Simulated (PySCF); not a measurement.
Al(F)2(OH)(SH2) (AlF₂H₃OS), SMILES S.[OH][Al]([F])[F] (of its parts, which are bonded in the computed structure), neutral, multiplicity 1. Atoms are numbered in the order given.

```xyz
8

Al     0.4993     0.3509    -0.2242
F      0.0670     1.7324     0.6096
F      1.9529    -0.3328     0.2147
O     -0.1006     0.1291    -1.8098
H      0.4109     0.2572    -2.6093
S     -1.2795    -1.0895     0.7392
H     -1.9331    -0.0121     1.2319
H     -1.8723    -1.0046    -0.4763
```
Charge 0, spin multiplicity 1.

Geometry: PBE0-D3(BJ)/def2-SVP. The structure was generated by enumeration; whether it is a known compound was not checked. One conformer was computed; it need not be the lowest.

Method: ωB97X/def2-TZVP in PySCF.

Atomic charges (e):

```
atom  Löwdin    IAO
----  ------  -----
Al1    -0.54   1.41
F2     -0.05  -0.60
F3     -0.04  -0.59
O4     -0.15  -0.87
H5      0.18   0.37
S6      0.41   0.00
H7      0.09   0.14
H8      0.10   0.15
```
